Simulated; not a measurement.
Computed with an electronic-structure code on PBE0-D4/def2-TZVP structures; ΔE is electronic, products minus reactants. CCSD(T)/CBS adds triple-zeta CCSD(T) − MP2 to the extrapolated MP2 energy (def2 sets, frozen cores). DFT in def2-TZVPP. B3LYP here is the variant with VWN-RPA as its local correlation; programs differ in this. Elements past krypton have def2 core potentials. For Sn outer-core shells are correlated without core-valence functions, which leaves a few kJ/mol of doubt a bond. One conformer a species, not always the lowest.

Consider the ligand exchange at a B–C bond: `B[CH2][SnH2][Cl]` + `C[SiH2][SiH2]S` → `BS[SiH2][SiH2]C` + `[CH3][SnH2][Cl]`.

```json
{"level": "ωB97M-V", "ΔE (kJ/mol)": "-64.6"}
{"level": "PBE", "ΔE (kJ/mol)": "-67.2"}
{"level": "r2SCAN", "ΔE (kJ/mol)": "-67.0"}
{"level": "B3LYP", "ΔE (kJ/mol)": "-66.0"}
```

Question: What does CCSD(T)/CBS give? (An estimate is asked.)

Answer: The calculation gave: -64.8 kJ/mol. The listed levels differ from it by 0.2, -2.4, -2.2, -1.2 kJ/mol.

Largest T1 diagnostic among the species: 0.014.

CCSD(T)/CBS has its own doubt, a few kJ/mol and more with outer-core shells, so smaller differences from it don't rank the levels.

Wall-clock times of runs on species here (8 to 14 atoms): PBE0-D4/def2-TZVPP single point (4 runs), 2.1 to 3.7 s each; CCSD(T)/def2-TZVPP single point (4 runs), 31 s to 4.2 min each. They ran on 2 to 4 threads of AMD EPYC 9R45 or Arm Neoverse V1 (where recorded). Some hosts were shared, and the program was a development build.
